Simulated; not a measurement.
`[CH3][Al]([NH2])[OH]` and `[NH2][Al]([NH2])[OH]` differ in one atom or group.

PBE0-D4/def2-TZVP geometries, multiplicity 1. Each molecule was computed in one conformer, which needn't be the lowest.

| property | `[CH3][Al]([NH2])[OH]` |
| --- | --- |
| size of the dipole moment (PBE/def2-TZVPP) / D | 1.77 |
| size of the dipole moment (ωB97M-V/def2-TZVPP) / D | 1.82 |
| HOMO energy (PBE/def2-TZVPP) / eV | -5.84 |
| HOMO–LUMO gap (PBE0/def2-TZVPP) / eV | 7.41 |
| size of the dipole moment (B3LYP/def2-TZVPP) / D | 1.82 |
| HOMO–LUMO gap (PBE/def2-TZVPP) / eV | 5.18 |

Task: What does the change do to each property? (Estimate.)

Result: Computed: 
| property | `[NH2][Al]([NH2])[OH]` | shift |
| --- | --- | --- |
| size of the dipole moment (PBE/def2-TZVPP) / D | 1.46 | -0.31 |
| size of the dipole moment (ωB97M-V/def2-TZVPP) / D | 1.52 | -0.30 |
| HOMO energy (PBE/def2-TZVPP) / eV | -5.45 | 0.39 |
| HOMO–LUMO gap (PBE0/def2-TZVPP) / eV | 6.97 | -0.44 |
| size of the dipole moment (B3LYP/def2-TZVPP) / D | 1.52 | -0.30 |
| HOMO–LUMO gap (PBE/def2-TZVPP) / eV | 4.71 | -0.47 |

With PBE0 the HOMO rises by 0.38 eV and the LUMO falls by 0.05 eV, so the gap narrows by about 0.43 eV. PBE moves the HOMO by 0.39 eV and ωB97M-V by 0.41 eV. The zero-point energy changes by -27.4 kJ/mol with -3 modes. Dipoles are sizes alone; their direction can turn.

B3LYP here is the variant with VWN-RPA as its local correlation; programs differ in this.

Positive LUMOs are unbound, so they and the gaps depend on the basis.

Wall-clock times of runs on species here (9 to 10 atoms): PBE0-D4/def2-TZVPP single point (2 runs), 2.6 to 2.8 s each; B97M-V/def2-TZVPP single point (2 runs), 6.5 to 7 s each; wB97M-V/def2-TZVPP single point (2 runs), 9 to 11 s each; PBE0-D4/def2-TZVP relaxation (2 runs), 21 to 29 s each; PBE0-D4/def2-TZVP vibrational analysis (2 runs), 2.2 to 2.7 min each. They ran on 2 threads (processor not recorded). The program was a development build.
